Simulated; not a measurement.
Which isomer of CH4AlClSi gives these data?

These gas-phase data were calculated for one isomer of CH4AlClSi at PBE0-D3(BJ)/def2-SVP (harmonic, unscaled wavenumbers; equilibrium rotational constants with average atomic masses):

| Item | Value |
| --- | --- |
| rotational constants | 6.092, 1.796, 1.387 GHz |
| all wavenumbers above 1500 cm⁻¹ | 3182, 2291, 2252, 1972 |

Candidates:

(1) `[Cl][Al]1[CH2][SiH2]1`, a singlet
(2) `C=[SiH][AlH][Cl]`, a singlet
(3) `[SiH2]=[CH][AlH][Cl]`, a singlet

Task: Which structure fits?

Result: Candidate (3). The band at 1972 cm⁻¹ lies where the Al–H stretch is expected; (1) has no mode between 1700 and 2050 cm⁻¹. 2 modes lie between 2000 and 2380 cm⁻¹, one for each Si–H bond, while (2) has 1.

The same quantities for all candidates:

```
     rotational constants (GHz)  wavenumbers above 1500 cm⁻¹  E above the lowest, PBE0-D3(BJ)/def2-SVP (kcal/mol)
(1)          12.5, 1.439, 1.321       3164, 3050, 2224, 2206                                                  0.1
(2)         13.15, 1.243, 1.136       3264, 3160, 2241, 1965                                                  4.6
(3)         6.092, 1.796, 1.387       3182, 2291, 2252, 1972                                                  0.0
```

Harmonic stretches to hydrogen usually lie a few per cent above observed fundamentals. Each candidate is one conformer. Programs: an electronic-structure code.

Run times: 6 timed runs behind this (inputs of 8 atoms) needed 66 s to 3.1 min of wall time each (median 2.2 min), on one thread of AMD EPYC (Zen 3). Launch command: `dft run input.yaml --threads 1 --pin off --max-ram 2610MiB --events-out events.jsonl --progress --plain --runs-dir runs`. The hosts were shared, and the program was a development build.
